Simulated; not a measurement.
`[BH2][Ga]([BH2])[F]` + `NC(=O)S` → `BNC(=O)S` + `[BH2][GaH][F]`  (cleavage of the B–Ga bond)

Calculated with an electronic-structure code (gas phase, PBE0-D4/def2-TZVP geometries, no zero-point term in ΔE). CBS: MP2 limit from def2 TZ/QZ plus the TZ coupled-cluster correction, frozen cores. Functionals use def2-TZVPP. HSE06 is defined as in plane-wave codes. For Ga outer-core shells are correlated without core-valence functions, which leaves a few kJ/mol of doubt a bond. Scalar relativity is left out up to krypton. Each species was taken in one conformer, which may not be the lowest.

CCSD(T)/CBS gives -140.6 kJ/mol.

Question: Another level gave -139.5 kJ/mol. Which?
A. MP2/def2-TZVPP
B. HF/def2-TZVPP
C. HSE06/def2-TZVPP
D. revPBE/def2-TZVPP

Answer: C. HSE06 -139.5, HF/def2-TZVPP -144.3, revPBE -133.6, MP2/def2-TZVPP -149.9 kJ/mol.

Largest T1 diagnostic among the species: 0.016.

Leaving LDA and LC-ωPBE aside and taking each functional with its dispersion term where it has one, the values, not all of them listed here, spread over 9.2 kJ/mol, from B97M-V to revPBE-D4. LDA lies −13.4 kJ/mol from PBE without D4. At CCSD(T), def2-SVP lies −24.3 kJ/mol from the extrapolated value and def2-TZVPP −4.6 kJ/mol.

CCSD(T)/CBS has its own doubt, a few kJ/mol and more with outer-core shells, so smaller differences from it don't rank the levels.

Wall-clock times of runs on species here (6 to 9 atoms): revPBE-D4/def2-TZVPP single point (4 runs), 1.2 to 3.1 s each; PBE0-D4/def2-TZVPP single point (4 runs), 1.5 to 4 s each; B97M-V/def2-TZVPP single point (4 runs), 5.5 to 11 s each; PBE0-D4/def2-TZVP vibrational analysis (4 runs), 44 s to 2.8 min each. They ran on 2 threads of various Arm Neoverse and Intel Xeon processors. The hosts were shared, and the program was a development build.
